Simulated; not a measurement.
Neutral tennessine inside a hard spherical wall (all orbitals vanish at R), configuration held at [Rn] 5f14 6d10 7s2 7p5 and not refilled when levels cross. Method: scalar-relativistic Kohn-Sham, LDA (Slater exchange, VWN5 correlation), spin-polarised, spherical densities, finite nucleus; open shells are filled with parallel spins first (spin-orbit coupling, left out, can overturn this in heavy ions); Fermi nuclear charge, rms radius 6.13 fm (estimated from 0.836 A^(1/3) + 0.57 fm); computed with a radial shooting solver on a logarithmic mesh with Libxc functionals. Eigenvalues in eV for spin up, with the zero of energy where the potential of the charges vanishes at infinity; a dash marks a level that is unbound or too diffuse for the functional's potential to be trusted. A positive occupied level is held by the wall or, in an anion where self-interaction has pushed it up, behind a barrier. The pressure on the wall is -dE/dV.

| R (bohr) | E (hartree) | kinetic (hartree) | e(6p) | e(6d) | e(7s) | e(7p) | e(7d, empty) | e(6f, empty) | pressure (GPa) |
|---|---|---|---|---|---|---|---|---|---|
| free | -52863.4362 | 73019.230 | -103.37 | -31.409 | -24.973 | -6.569 | - | - | 0 |
| 20 | -52863.4362 | 73019.230 | -103.37 | -31.409 | -24.973 | -6.569 | 0.699 | 1.527 | < 0.0001 |
| 15 | -52863.4362 | 73019.230 | -103.37 | -31.409 | -24.973 | -6.569 | 0.912 | 2.440 | < 0.0001 |
| 12 | -52863.4362 | 73019.230 | -103.37 | -31.408 | -24.971 | -6.567 | 1.180 | 3.416 | 0.000328 |
| 3.5 | -52861.7208 | 73027.704 | -90.172 | -19.152 | -13.610 | 9.121 | 33.869 | 27.417 | 531 |
| 2 | -52830.6363 | 73152.949 | -28.400 | 46.214 | 78.030 | 146.73 | 223.81 | 122.22 | 46400 |
| 1.5 | -52739.0588 | 73471.666 | 71.007 | 173.18 | 294.18 | 429.45 | 555.17 | 291.43 | 382000 |

Cost: 7 timed runs behind this needed 0.42 to 0.47 s of wall time each (median 0.45 s), on one thread (processor not recorded).
